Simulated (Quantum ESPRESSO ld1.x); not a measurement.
The krypton ion Kr4+, configuration [Ar] 3d10 4s2 4p2. All-electron calculation, Dirac Kohn-Sham, LDA (Slater exchange, VWN5 correlation), spin-unpolarised, spherical densities, point nucleus; open shells are shared between the two j in proportion to 2j + 1. Program: ld1.x of Quantum ESPRESSO 7.5.

Spin-orbit splittings of the eigenvalues, e(l+1/2) - e(l-1/2), with zeta = 2 splitting/(2l+1) and mean radii in bohr:

2p: occ. 6; splitting (eV) 53.75; zeta (eV) 35.83; <r> j=l-1/2 0.1574; <r> j=l+1/2 0.1614
3p: occ. 6; splitting (eV) 7.952; zeta (eV) 5.301; <r> j=l-1/2 0.5331; <r> j=l+1/2 0.5436
3d: occ. 10; splitting (eV) 1.317; zeta (eV) 0.5266; <r> j=l-1/2 0.5500; <r> j=l+1/2 0.5538
4p: occ. 2; splitting (eV) 1.009; zeta (eV) 0.6728; <r> j=l-1/2 1.579; <r> j=l+1/2 1.603

Time and hardware: the run behind this took 2.5 s (wall time) on one thread (processor not recorded).
